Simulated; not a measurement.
Values are calculated unless marked as measured or tabulated.
Q: The francium ion Fr32+, 55 electrons, occupied as [Kr] 4d10 4f9. Level of theory: non-relativistic Kohn-Sham, LDA (Slater exchange, Perdew-Wang correlation), spin-unpolarised, spherical densities, point nucleus; relativity is left out, which matters for an element this heavy (a radial shooting solver on a logarithmic mesh with Libxc functionals). Some entries of the table are withheld. Estimate them.

orbital  occ.  eigenvalue (hartree)  r(max) (bohr)  <r> (bohr)
1s          2             -3322.397        0.01155     0.01740
2s          2                   (1)        0.06259     0.07296
2p          6             -581.3392            (2)     0.06155
3s          2             -176.1284         0.1696      0.1820
3p          6             -166.8512         0.1591      0.1728
3d         10             -149.5087         0.1242      0.1501
4s          2             -68.22789         0.3667      0.3810
4p          6             -64.01209         0.3630      0.3794
4d         10             -56.22397         0.3491      0.3728
4f          9             -45.73397         0.2934      0.3516
5s          0             -35.58835         0.6971      0.6935
5p          0             -33.69414         0.7073      0.7043

A: 
(1) 2s eigenvalue (hartree): -600.6070
(2) 2p r(max) (bohr): 0.04845

Time and hardware: the calculation behind this needed 0.12 s of wall time on one thread (processor not recorded).
